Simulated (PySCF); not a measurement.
**Heteronuclear NMR**

Geometry:
```json
{"atom": "C1", "x (Å)": "-1.741", "y (Å)": "-0.333", "z (Å)": "-0.620"}
{"atom": "C2", "x (Å)": "-0.928", "y (Å)": "-0.268", "z (Å)": "0.676"}
{"atom": "C3", "x (Å)": "0.440", "y (Å)": "0.225", "z (Å)": "0.399"}
{"atom": "N4", "x (Å)": "0.870", "y (Å)": "1.443", "z (Å)": "0.452"}
{"atom": "N5", "x (Å)": "2.166", "y (Å)": "1.427", "z (Å)": "0.078"}
{"atom": "C6", "x (Å)": "2.460", "y (Å)": "0.202", "z (Å)": "-0.183"}
{"atom": "O7", "x (Å)": "1.416", "y (Å)": "-0.625", "z (Å)": "-0.003"}
{"atom": "H8", "x (Å)": "-1.274", "y (Å)": "-1.011", "z (Å)": "-1.331"}
{"atom": "H9", "x (Å)": "-2.746", "y (Å)": "-0.690", "z (Å)": "-0.409"}
{"atom": "H10", "x (Å)": "-1.808", "y (Å)": "0.654", "z (Å)": "-1.069"}
{"atom": "H11", "x (Å)": "-1.400", "y (Å)": "0.420", "z (Å)": "1.377"}
{"atom": "H12", "x (Å)": "-0.863", "y (Å)": "-1.260", "z (Å)": "1.124"}
{"atom": "H13", "x (Å)": "3.403", "y (Å)": "-0.184", "z (Å)": "-0.508"}
```

Rapidly exchanging positions averaged, in vacuum, relativity neglected, one conformer. GFN2-xTB geometry; GIAO PBE0/pcSseg-1 shieldings; PySCF 2.14.0 with density-fitted response routines.

(1) Where does $^{15}$N resonate?

(2) Where does $^{17}$O resonate?

## Answers

(1) 
```
atoms                         environment  σ (ppm)  δ (ppm)
   N5  pyridine-type nitrogen of an azole    -89.0    -66.1
   N4  pyridine-type nitrogen of an azole    -75.1    -78.9
```

Shieldings were converted by a linear fit to measured shifts: $^{15}$N (scatter 6.3 ppm rms vs CH3NO2, solution or neat liquid). A few per cent of atoms miss by over 2 rms, more outside the fitted compound classes.

On a 600 MHz spectrometer $^{15}$N resonates near 60.8 MHz, so 1 ppm is 60.8 Hz.

(2) 
| atoms | environment | σ (ppm) | δ (ppm) |
| --- | --- | --- | --- |
| O7 | aromatic ring oxygen | 5.9 | 261.4 |

Shieldings were converted by a linear fit to measured shifts: $^{17}$O (scatter 10.7 ppm rms, 12.2 ppm with the 3 outliers that the fit left out vs liquid water, solution or neat liquid). Occasional misses reach two or three times the rms, and more in compound classes unlike the fitted ones.

On a 300 MHz spectrometer $^{17}$O resonates near 40.7 MHz, so 1 ppm is 40.7 Hz.

Time and hardware: the PBE0/pcSseg-1 NMR shielding run behind this (13 atoms in its input) took 16 s on one thread (processor not recorded).
